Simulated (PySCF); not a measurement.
Compound: C6H4NO2 (doublet state).
Numbering: `[N:1]#[C:2][CH:3][C:4]1=[CH:5][O:6][C:7](=[O:8])[CH2:9]1` (hydrogens: H10 on C3; H11 on C5; H12, H13 on C9)

Cartesian coordinates in Å at the GFN2-xTB level; atoms count from 1:
```
atom  x, y, z in Å
N1     2.875   -1.959    0.039
C2     2.314   -0.969    0.225
C3     1.639    0.219    0.447
C4     0.275    0.343    0.235
C5    -0.496    1.469    0.418
O6    -1.798    1.276    0.124
C7    -1.993   -0.020   -0.284
O8    -3.064   -0.435   -0.600
C9    -0.655   -0.733   -0.244
H10    2.212    1.065    0.795
H11   -0.217    2.451    0.751
H12   -0.396   -1.114   -1.233
H13   -0.700   -1.592    0.430
```

The hyperfine couplings belong to this conformer and change with its torsions.

Method: UKS B3LYP, pcH-1 on C H N O, non-relativistic, mean-field spin-orbit, GIAO in PySCF 2.14.0. Geometry: GFN2-xTB, one conformer, isolated molecule. The geometry wasn't refined by DFT: couplings that depend on bond lengths, twists or pyramidal angles can differ widely from those at the functional's own minimum. Stability of the SCF solution: not tested. ⟨S²⟩ is 0.776 where a pure state has 0.75.

(1) The isotropic 17O couplings are -10.8, -1.9 MHz. Assign them to O6; O8.

## Answers

(1) 
```tsv
site	a_iso (MHz)	ρ(0) (bohr⁻³)	position	distance from C3 (Å)	spin population	largest |T| (MHz)
O6	-10.8	+0.0178	1 bond from C5	3.61	+0.06	34.4
O8	-1.9	+0.0031	3 bonds from C5	4.86	+0.03	8.9
```

ρ(0) is the spin density at the nucleus and T the dipolar tensor; entries for several nuclei are means. The largest Mulliken spin populations are on C3 (+0.55), C5 (+0.50), N1 (+0.25) and C4 (-0.20). Three atoms exceed +0.15. The angles at C3 add up to 360.0°, so it is planar. Main spin sites, with 60 % or more of the largest population: C3, C5; positions count bonds from the nearest.

The SMILES `N#C[CH]C1=COC(=O)C1` draws the unpaired electron on C3, whose computed spin population is only +0.55.

Timing: the PySCF run behind this (13 atoms in its input) took 58 s on one thread of Arm Neoverse V2, with a peak memory of 0.97 GiB. The host was shared with other jobs.
